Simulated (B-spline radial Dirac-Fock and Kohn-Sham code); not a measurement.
Electron momentum distribution of U²⁸⁺: Compton profiles

System: the U²⁸⁺ ion in the configuration [Kr] 4d10 4f14 5s2 5p2.

The run's input, task.json:

```json
{"items": [{
  "Z": 92,
  "q": 28,
  "cfg": [[1, 0, 2], [2, 0, 2], [2, 1, 6], [3, 0, 2], [3, 1, 6], [3, 2, 10], [4, 0, 2], [4, 1, 6], [4, 2, 10], [4, 3, 14], [5, 0, 2], [5, 1, 2]],
  "A": 238,
  "rrms": 5.8571,
  "do": ["scatter"],
  "s": [0.0, 0.05, 0.1, 0.15, 0.2, 0.25, 0.3, 0.35, 0.4, 0.45, 0.5, 0.6, 0.7, 0.8, 0.9, 1.0, 1.1, 1.2, 1.4, 1.6, 1.8, 2.0, 2.5, 3.0, 3.5, 4.0, 5.0, 6.0],
  "pz": [0, 0.1, 0.14, 0.19, 0.26, 0.36, 0.5, 0.69, 0.95, 1.3, 1.8, 2.5, 3.4, 4.7, 6.5, 9.0, 12.0, 17.0, 24.0, 33.0, 45.0],
  "hv_scatter": [1000, 5000, 10000, 17479.3, 30000, 50000, 100000, 1000000]
}]}
```

Command: `python xray_run.py task.json out`

Calculated with a radial finite-basis atomic code, using the impulse approximation on Dirac-Fock densities. pz is in atomic units of momentum; subshell profiles are per electron, for a selection of subshells; open shells are spread over both j values by their weights.

| pz | J total | J 3s1/2 | J 3d3/2 | J 5p1/2 | J 5p3/2 |
| --- | --- | --- | --- | --- | --- |
| 0 | 3.344 | 0.0583 | 0.0243 | 0.134 | 0.143 |
| 0.26 | 3.336 | 0.0582 | 0.0243 | 0.134 | 0.143 |
| 0.36 | 3.328 | 0.0582 | 0.0243 | 0.134 | 0.143 |
| 0.5 | 3.314 | 0.0580 | 0.0243 | 0.134 | 0.143 |
| 0.69 | 3.288 | 0.0578 | 0.0243 | 0.134 | 0.143 |
| 0.95 | 3.241 | 0.0574 | 0.0243 | 0.133 | 0.141 |
| 1.3 | 3.160 | 0.0567 | 0.0243 | 0.129 | 0.136 |
| 1.8 | 3.021 | 0.0552 | 0.0243 | 0.118 | 0.122 |
| 2.5 | 2.813 | 0.0525 | 0.0243 | 0.0917 | 0.0889 |
| 3.4 | 2.573 | 0.0481 | 0.0243 | 0.0520 | 0.0454 |
| 4.7 | 2.277 | 0.0405 | 0.0243 | 0.0188 | 0.0175 |
| 6.5 | 1.831 | 0.0293 | 0.0241 | 0.0135 | 0.0150 |
| 9 | 1.239 | 0.0163 | 0.0232 | 0.00765 | 0.00588 |
| 12 | 0.7887 | 0.00766 | 0.0209 | 0.00190 | 0.00178 |
| 17 | 0.4218 | 0.00451 | 0.0147 | 0.00134 | 0.00131 |
| 24 | 0.2056 | 0.00393 | 0.00688 | 0.000403 | 0.000251 |
| 33 | 0.09707 | 0.00161 | 0.00211 | 8.81e-05 | 0.000117 |
| 45 | 0.04308 | 0.000297 | 0.000432 | 7.72e-05 | 8.35e-05 |

J(0) = 3.344. The 5s1/2 subshell gives the largest part, 12 %.

Mean momentum ⟨p⟩ by subshell (a.u.): 1s1/2 111, 2s1/2 39.6, 2p1/2 51.3, 2p3/2 41.3, 3s1/2 19.6, 3p1/2 23.4, 3p3/2 20.4, 3d3/2 24.5, 3d5/2 23.6, 4s1/2 10.6, 4p1/2 11.9, 4p3/2 10.7, 4d3/2 12.1, 4d5/2 11.7, 4f5/2 12.9, 4f7/2 12.7, 5s1/2 6.00, 5p1/2 6.53, 5p3/2 6.08.
